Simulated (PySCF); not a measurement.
Isomers of C5H10Cl2OSi, mass 183.988 u with the commonest isotopes. Method: PBE0/pcSseg-1 in PySCF (dipole) on a GFN2-xTB geometry, gas phase. One conformer each, none proved a minimum here; rigid rotors.

Problem. Order these by radius of gyration √(Σ m r²/M), smallest first.
A. `[CH3:1][C:2](=[O:3])[CH2:4][CH2:5][SiH2:6][CH:7]([Cl:8])[Cl:9]` with C1–C2–C4–C5 159°, C2–C4–C5–Si6 36°, C4–C5–Si6–C7 153°, C5–Si6–C7–Cl8 57°
B. `[CH3:1]/[C:2](=[C:3](\[SiH3:4])[CH2:5][OH:6])[CH:7]([Cl:8])[Cl:9]` with C2–C3–C5–O6 158°, C3–C5–O6–H 167°, C1–C2–C7–Cl8 -128°
C. `[OH:1][CH2:2][C@@H:3]([Cl:4])[C@H:5]([Cl:6])[C@H:7]1[CH2:8][SiH2:9]1` with H–O1–C2–C3 -59°, O1–C2–C3–Cl4 65°, C2–C3–C5–Cl6 -55°, C3–C5–C7–C8 -160°

Solution. B (2.361 Å), C (2.404 Å), A (2.604 Å).

Problem. Order these by out-of-plane moment Σ m c² = (Ia + Ib − Ic)/2, smallest first.
A. `[CH3:1]/[C:2](=[C:3](\[SiH3:4])[CH2:5][OH:6])[CH:7]([Cl:8])[Cl:9]` with C2–C3–C5–O6 158°, C3–C5–O6–H 167°, C1–C2–C7–Cl8 -128°
B. `[OH:1][CH2:2][C@@H:3]([Cl:4])[C@H:5]([Cl:6])[C@H:7]1[CH2:8][SiH2:9]1` with H–O1–C2–C3 -59°, O1–C2–C3–Cl4 65°, C2–C3–C5–Cl6 -55°, C3–C5–C7–C8 -160°
C. `[CH3:1][C:2](=[O:3])[CH2:4][CH2:5][SiH2:6][CH:7]([Cl:8])[Cl:9]` with C1–C2–C4–C5 159°, C2–C4–C5–Si6 36°, C4–C5–Si6–C7 153°, C5–Si6–C7–Cl8 57°

Solution. C (93.98 u·Å²), B (125.96 u·Å²), A (155.04 u·Å²).

Problem. Order these by rotational constant C, smallest first.
A. `[OH:1][CH2:2][C@@H:3]([Cl:4])[C@H:5]([Cl:6])[C@H:7]1[CH2:8][SiH2:9]1` with H–O1–C2–C3 -59°, O1–C2–C3–Cl4 65°, C2–C3–C5–Cl6 -55°, C3–C5–C7–C8 -160°
B. `[CH3:1][C:2](=[O:3])[CH2:4][CH2:5][SiH2:6][CH:7]([Cl:8])[Cl:9]` with C1–C2–C4–C5 159°, C2–C4–C5–Si6 36°, C4–C5–Si6–C7 153°, C5–Si6–C7–Cl8 57°
C. `[CH3:1]/[C:2](=[C:3](\[SiH3:4])[CH2:5][OH:6])[CH:7]([Cl:8])[Cl:9]` with C2–C3–C5–O6 158°, C3–C5–O6–H 167°, C1–C2–C7–Cl8 -128°

Solution. B (438.1 MHz), A (539.3 MHz), C (580.5 MHz).

| SMILES | point group | Ia (u·Å²) | Ib (u·Å²) | Ic (u·Å²) | κ | μa (D) | μb (D) | μc (D) |
| --- | --- | --- | --- | --- | --- | --- | --- | --- |
| C/C(=C(\[SiH3])CO)C(Cl)Cl | C1 | 385.74 | 794.87 | 870.54 | -0.85 | 0.19 | 0.07 | 0.67 |
| OC[C@@H](Cl)[C@H](Cl)[C@H]1C[SiH2]1 | C1 | 384.77 | 804.34 | 937.18 | -0.77 | 2.42 | 1.19 | 0.77 |
| CC(=O)CC[SiH2]C(Cl)Cl | C1 | 253.09 | 1088.55 | 1153.67 | -0.97 | 5.28 | 0.63 | 1.35 |

Run times: 3 timed runs behind this (PBE0/pcSseg-1 NMR shielding; inputs of 19 atoms) took 93 s to 1.8 min of wall time each, on one thread of Arm Neoverse N1. The hosts were shared, so the times are rough.
